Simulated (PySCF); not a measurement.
## Cf⁸¹⁺ (californium, charge +81) across methods

[Ne] 3s2 3p5, 2P determinant. All numbers are calculated (PySCF 2.14, the spin-free X2C one-electron Hamiltonian (Gaussian nucleus), in an even-tempered Gaussian basis (16 s from 30 bohr⁻², ratio 2.5; 13 p from 38 bohr⁻², ratio 2.5; 4 d from 150 bohr⁻², ratio 2.7; 4 f from 230 bohr⁻², ratio 2.7)).

| method | E (hartree) | mean ε 3s β (eV) | mean ε 3p α (eV) | mean ε 3p β (eV) | Σ⟨r²⟩ (bohr²) | ⟨S²⟩ |
| --- | --- | --- | --- | --- | --- | --- |
| BP86 | -24322.93 | -13118.9 | -11809.9 | -11795.5 | 0.1573 | 0.750 |
| r2SCAN | -24319.24 | -13128.2 | -11817.4 | -11800.7 | 0.1574 | 0.750 |
| UHF | -24314.98796 | -13228.1 | -11896.8 | -11878.3 | 0.1574 | 0.750 |
| M06-2X | -24321.13 | -13169.4 | -11854.0 | -11838.6 | 0.1573 | 0.750 |
| PBE | -24320.53 | -13117.3 | -11808.8 | -11793.9 | 0.1573 | 0.750 |
| LDA | -24301.30 | -13109.4 | -11804.8 | -11789.7 | 0.1574 | 0.750 |

Task: Estimate the same row for PBE0.

Result: E (hartree) = -24319.34; mean ε 3s β (eV) = -13145.5; mean ε 3p α (eV) = -11831.3; mean ε 3p β (eV) = -11815.5; Σ⟨r²⟩ (bohr²) = 0.1574; ⟨S²⟩ = 0.750.

Spin-orbit coupling, absent here, splits the open shell strongly.
